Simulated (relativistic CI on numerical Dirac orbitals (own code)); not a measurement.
Inner-shell lines of Er48+

Computed by Dirac-Coulomb-Breit CI, orbitals from a KLI potential per configuration, a model potential for QED, unscaled Slater integrals (own radial code, finite nucleus).

Configuration list (outside the closed core 2s2 2p6 3s2 3p6): 1s²3d², 1s3d²4p. Levels of other configurations are missing.

The table holds the strongest lines. The upper levels have an inner-shell vacancy. Auger decay, open to those above the ionisation limit, is not computed, and radiative decays to configurations outside the model are missing too. Absolute energies can be off by a few tenths of a per cent, so close lines can change order. LS names give the leading component, which can be well under half, for lower levels too. Brackets number the levels in order of energy.

| λ (Å) | Upper | Lower | A (s⁻¹) | gA (s⁻¹) |
| --- | --- | --- | --- | --- |
| 0.21324 | 1s3d²4p ³G°3 [10] | 1s²3d² ³F2 [1] | 5.53e+14 | 3.87e+15 |
| 0.213223 | 1s3d²4p ³G°5 [23] | 1s²3d² ¹G4 [5] | 5.23e+14 | 5.75e+15 |
| 0.213222 | 1s3d²4p ⁵G°4 [16] | 1s²3d² ³F3 [3] | 5.34e+14 | 4.80e+15 |
| 0.213216 | 1s3d²4p ³F°3 [17] | 1s²3d² ³F3 [3] | 4.73e+14 | 3.31e+15 |
| 0.213216 | 1s3d²4p ³D°3 [21] | 1s²3d² ³P2 [4] | 5.25e+14 | 3.67e+15 |
| 0.213213 | 1s3d²4p ³F°4 [26] | 1s²3d² ¹G4 [5] | 5.00e+14 | 4.50e+15 |
| 0.21321 | 1s3d²4p ⁵D°2 [30] | 1s²3d² ³P1 [6] | 4.70e+14 | 2.35e+15 |
| 0.213209 | 1s3d²4p ³D°2 [18] | 1s²3d² ³F3 [3] | 5.13e+14 | 2.56e+15 |
| 0.213204 | 1s3d²4p ⁵D°4 [41] | 1s²3d² ³F4 [7] | 4.11e+14 | 3.70e+15 |
| 0.213204 | 1s3d²4p ³G°3 [29] | 1s²3d² ¹G4 [5] | 5.03e+14 | 3.52e+15 |
| 0.213203 | 1s3d²4p ³G°5 [42] | 1s²3d² ³F4 [7] | 5.25e+14 | 5.78e+15 |
| 0.213201 | 1s3d²4p ³P°2 [46] | 1s²3d² ³P2 [8] | 4.29e+14 | 2.14e+15 |
| 0.213201 | 1s3d²4p ³D°3 [47] | 1s²3d² ³P2 [8] | 5.50e+14 | 3.85e+15 |
| 0.213198 | 1s3d²4p ³D°3 [43] | 1s²3d² ³F4 [7] | 5.22e+14 | 3.65e+15 |
| 0.212903 | 1s3d²4p ³D°1 [37] | 1s²3d² ³F2 [1] | 1.19e+15 | 3.58e+15 |
| 0.212899 | 1s3d²4p ³F°2 [38] | 1s²3d² ³F2 [1] | 9.97e+14 | 4.99e+15 |
| 0.212896 | 1s3d²4p ³D°1 [44] | 1s²3d² ³P0 [2] | 1.17e+15 | 3.50e+15 |
| 0.212893 | 1s3d²4p ³G°3 [39] | 1s²3d² ³F2 [1] | 1.09e+15 | 7.66e+15 |
| 0.212893 | 1s3d²4p ³D°3 [67] | 1s²3d² ³P2 [4] | 7.89e+14 | 5.52e+15 |
| 0.212888 | 1s3d²4p ³G°4 [55] | 1s²3d² ³F3 [3] | 1.05e+15 | 9.47e+15 |
| 0.212888 | 1s3d²4p ¹G°4 [73] | 1s²3d² ¹G4 [5] | 9.30e+14 | 8.37e+15 |
| 0.212888 | 1s3d²4p ³D°2 [76] | 1s²3d² ³P1 [6] | 9.79e+14 | 4.90e+15 |
| 0.212888 | 1s3d²4p ³F°3 [56] | 1s²3d² ³F3 [3] | 1.06e+15 | 7.45e+15 |
| 0.212887 | 1s3d²4p ³D°2 [57] | 1s²3d² ³F3 [3] | 1.14e+15 | 5.70e+15 |
| 0.212886 | 1s3d²4p ¹D°2 [70] | 1s²3d² ³P2 [4] | 6.97e+14 | 3.49e+15 |
| 0.212883 | 1s3d²4p ¹H°5 [75] | 1s²3d² ¹G4 [5] | 1.11e+15 | 1.22e+16 |
| 0.212881 | 1s3d²4p ³D°3 [93] | 1s²3d² ³P2 [8] | 3.65e+14 | 2.55e+15 |
| 0.212878 | 1s3d²4p ³F°4 [86] | 1s²3d² ³F4 [7] | 1.08e+15 | 9.76e+15 |
| 0.212876 | 1s3d²4p ³G°5 [87] | 1s²3d² ³F4 [7] | 1.13e+15 | 1.24e+16 |
| 0.212875 | 1s3d²4p ³D°3 [95] | 1s²3d² ³P2 [8] | 7.95e+14 | 5.57e+15 |
| 0.212874 | 1s3d²4p ¹F°3 [78] | 1s²3d² ¹G4 [5] | 9.55e+14 | 6.69e+15 |
| 0.212872 | 1s3d²4p ¹P°1 [99] | 1s²3d² ¹S0 [9] | 1.19e+15 | 3.57e+15 |
| 0.212871 | 1s3d²4p ³D°3 [89] | 1s²3d² ³F4 [7] | 8.43e+14 | 5.90e+15 |
| 0.212867 | 1s3d²4p ¹P°1 [96] | 1s²3d² ³P2 [8] | 8.13e+14 | 2.44e+15 |
| 0.212867 | 1s3d²4p ¹D°2 [97] | 1s²3d² ³P2 [8] | 1.08e+15 | 5.38e+15 |

Time and hardware: the run behind this took 0.2 s of wall time on one thread (processor not recorded).
